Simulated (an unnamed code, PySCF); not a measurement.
Caution: the restricted solution is unstable towards spin-unrestricted or complex orbitals, so a lower solution exists and this singlet may not be the ground state. This singlet is an excited state, 0.59 eV above the relaxed triplet at the level frozen-core CCSD(T)/cc-pVTZ // B3LYP-D3(BJ)/def2-TZVP (unnamed code).

Computed with PySCF 2.14.0 with PBE-D3(BJ)/def2-TZVP // B3LYP-D3(BJ)/def2-TZVP.

```python
import json, numpy as np
from pyscf import gto, dft
from fastk import lowrank_exchange
atoms = """
C     -1.436566     0.040152    -0.160115
C     -0.026055     0.136747    -0.164558
Al     1.820155     0.093422    -0.218751
H     -2.003343     0.548012    -0.951836
H     -1.965185     0.071513     0.801945
H     -1.418694    -1.042426    -0.454640
H      2.558469     1.442182     0.131080
H      2.471214    -1.289605    -0.609068
"""
def scf(charge, spin, dm0=None):
    mol = gto.M(atom=atoms, basis='def2-tzvp', ecp={}, charge=charge, spin=spin, verbose=4, max_memory=1890)
    mf = dft.KS(mol, xc='pbe').density_fit(auxbasis="def2-universal-jkfit")
    mf.disp = 'd3bj'
    mf.grids.level = 3
    mf.conv_tol = 1e-8
    mf.max_cycle = 60
    mf.kernel(dm0)
    if not mf.converged:
        mf = mf.newton().run(mf.mo_coeff, mf.mo_occ).undo_soscf()
    return mf
mf = scf(0, 0)
lowrank_exchange(mf)  # same exchange matrices as the stock routine, built faster for response steps
e, occ = np.ravel(mf.mo_energy), np.ravel(mf.mo_occ)
ev = 27.211386245988
occupied, empty = np.sort(e[occ > 0]) * ev, np.sort(e[occ == 0]) * ev
print("highest occupied levels (eV):", np.round(occupied[-6:], 3))
print("lowest empty levels (eV):", np.round(empty[:6], 3))
res = dict(converged=bool(mf.converged), energy=mf.e_tot, dispersion=float(mf.get_dispersion()) if mf.do_disp() else 0.0, nlc=bool(mf.do_nlc()), nao=mf.mol.nao, cycles=mf.cycles,
           occupied=occupied[-8:].tolist(), empty=empty[:8].tolist(), dipole=mf.dip_moment().tolist(), s2=float(mf.spin_square()[0]),
           mulliken=mf.mulliken_pop(verbose=3)[1].tolist(), meta_lowdin=mf.mulliken_meta(verbose=3)[1].tolist())
mf.grids = dft.gen_grid.Grids(mf.mol).set(level=1).build()  # coarser grid for the response steps
res["stable_to_uks"] = bool(mf.stability(internal=False, external=True, return_status=True)[3])
json.dump(res, open("result.json", "w"))
```

Output (fastk is a local helper that only speeds up exchange builds; the second block of atomic charges is the meta-Löwdin one):

```
nuclear repulsion = 81.4379770502313
number of shells = 55
number of NR pGTOs = 195
number of NR cGTOs = 129
basis = def2-tzvp
ecp = {}

******** <class 'pyscf.df.df_jk.DFRKS'> ********
method = DFRKS
initial guess = minao
damping factor = 0
level_shift factor = 0
DIIS = <class 'pyscf.scf.diis.CDIIS'>
diis_start_cycle = 1
diis_space = 8
diis_damp = 0
SCF conv_tol = 1e-08
SCF conv_tol_grad = None
SCF max_cycles = 60
direct_scf = False
XC library pyscf.dft.libxc version 7.1.2
    S. Lehtola, C. Steigemann, M. J. T. Oliveira, and M. A. L. Marques,  SoftwareX 7, 1–5 (2018)
XC functionals = pbe
    J. P. Perdew, K. Burke, and M. Ernzerhof,  Phys. Rev. Lett. 77, 3865 (1996)
    J. P. Perdew, K. Burke, and M. Ernzerhof,  Phys. Rev. Lett. 78, 1396 (1997)
    J. P. Perdew, K. Burke, and M. Ernzerhof,  Phys. Rev. Lett. 77, 3865 (1996)
    J. P. Perdew, K. Burke, and M. Ernzerhof,  Phys. Rev. Lett. 78, 1396 (1997)
radial grids:
    Treutler-Ahlrichs [JCP 102, 346 (1995); DOI:10.1063/1.469408] (M4) radial grids

becke partition: Becke, JCP 88, 2547 (1988); DOI:10.1063/1.454033
grids dens level: 3
symmetrized grids: False
small_rho_cutoff = 0
Initial guess from minao.
tot grids = 96456
Calc dispersion correction with DFTD3.
Parameters: xc=pbe, version=d3bj, atm=False
init E= -321.252367436018
  HOMO = -0.221016778131581  LUMO = -0.18966391757975  gap/eV = 0.85315
cycle= 1 E= -321.240815461338  delta_E= 0.0116  |g|= 0.375  |ddm|= 2.14
  HOMO = -0.110352396937856  LUMO = -0.0809806508350448  gap/eV = 0.79925
cycle= 2 E= -321.117411905219  delta_E= 0.123  |g|= 0.701  |ddm|= 0.87
  HOMO = -0.182515702874858  LUMO = -0.162863157750371  gap/eV = 0.53477
cycle= 3 E= -321.253191384376  delta_E= -0.136  |g|= 0.263  |ddm|= 0.772
  HOMO = -0.163703497340876  LUMO = -0.144332174002284  gap/eV = 0.52712
cycle= 4 E= -321.281759456629  delta_E= -0.0286  |g|= 0.0395  |ddm|= 0.252
  HOMO = -0.16731229537596  LUMO = -0.147369886627179  gap/eV = 0.54266
cycle= 5 E= -321.282032187481  delta_E= -0.000273  |g|= 0.0202  |ddm|= 0.0513
  HOMO = -0.166262708297029  LUMO = -0.146461375290123  gap/eV = 0.53882
cycle= 6 E= -321.282180919458  delta_E= -0.000149  |g|= 0.0039  |ddm|= 0.0259
  HOMO = -0.166240619260578  LUMO = -0.146401126685007  gap/eV = 0.53986
cycle= 7 E= -321.282186669337  delta_E= -5.75e-06  |g|= 0.000858  |ddm|= 0.00463
  HOMO = -0.166307627828567  LUMO = -0.146484051079624  gap/eV = 0.53943
cycle= 8 E= -321.28218691087  delta_E= -2.42e-07  |g|= 0.000318  |ddm|= 0.000937
  HOMO = -0.166322237336999  LUMO = -0.146499093205243  gap/eV = 0.53942
cycle= 9 E= -321.282186950322  delta_E= -3.95e-08  |g|= 4.7e-05  |ddm|= 0.000343
  HOMO = -0.166318054920786  LUMO = -0.146494729152073  gap/eV = 0.53942
cycle= 10 E= -321.282186951202  delta_E= -8.8e-10  |g|= 1.13e-05  |ddm|= 6.44e-05
  HOMO = -0.166315982138837  LUMO = -0.146492516336262  gap/eV = 0.53942
Extra cycle  E= -321.282186951063  delta_E= 1.39e-10  |g|= 2.27e-05  |ddm|= 3.25e-05
converged SCF energy = -321.282186951063
highest occupied levels (eV): [-11.119 -10.908 -10.311  -8.008  -7.221  -4.526]
lowest empty levels (eV): [-3.986 -1.121  0.137  0.591  0.924  1.492]
Calc dispersion correction with DFTD3.
Parameters: xc=pbe, version=d3bj, atm=False
Dipole moment(X, Y, Z, Debye): -2.33540, -0.44876, -0.07194
 ** Mulliken atomic charges  **
charge of    0C =     -0.28595
charge of    1C =     -0.22194
charge of    2Al =      0.18192
charge of    3H =      0.14826
charge of    4H =      0.14826
charge of    5H =      0.18424
charge of    6H =     -0.07727
charge of    7H =     -0.07753
 ** Mulliken atomic charges  **
charge of    0C =     -0.31727
charge of    1C =     -0.17334
charge of    2Al =      0.21174
charge of    3H =      0.13083
charge of    4H =      0.13084
charge of    5H =      0.21444
charge of    6H =     -0.09769
charge of    7H =     -0.09953
tot grids = 29072
rhf_real2complex: lowest eigs of H = [0.01983369 0.11898875 0.12519518]
<class 'pyscf.df.df_jk.DFRKS'> wavefunction is stable in the real -> complex stability analysis
rhf_external: lowest eigs of H = [-0.02963882  0.07951773  0.09955653]
<class 'pyscf.df.df_jk.DFRKS'> wavefunction has an RHF/RKS -> UHF/UKS instability
```

Cost: about 13 core-seconds (a rough figure).
